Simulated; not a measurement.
Reactions of AlH6NOSi, SMILES `O[SiH2][NH][AlH2]`.

Computed with an electronic-structure code on PBE0-D4/def2-TZVP structures; ΔE is electronic, products minus reactants. CCSD(T)/CBS adds triple-zeta CCSD(T) − MP2 to the extrapolated MP2 energy (def2 sets, frozen cores). This one scheme is used for every species. Scalar relativity is left out up to krypton. Each species was taken in one conformer, which may not be the lowest.

(1) Order these by ΔE at CCSD(T)/CBS, lowest first. (Best estimate.)
A. `O[SiH2][NH][AlH2]` + `[NH2][ZnH]` → `O[SiH2][NH][ZnH]` + `[NH2][AlH2]`
B. `O[SiH2][NH][AlH2]` + H₂S → `O[SiH2]S` + `[NH2][AlH2]`
C. `O[SiH2][NH][AlH2]` + `OC(O)F` → `O[SiH2]OC(O)F` + `[NH2][AlH2]`
D. `O[SiH2][NH][AlH2]` + CH₃NH₂ → `NC[SiH2][NH][AlH2]` + H₂O

Largest T1 diagnostic: 0.016, for `[NH2][ZnH]`.

## Answers

(1) C (-10.0 kcal/mol), A (-4.5 kcal/mol), B (+0.9 kcal/mol), D (+27.1 kcal/mol).

Wall times of runs on species here: PBE0-D4/def2-TZVP vibrational analysis (8 runs), 0.8 s to 2.3 min each. They ran on 2 threads of various AMD EPYC and Arm Neoverse processors (where recorded). Some shared hosts; development build.
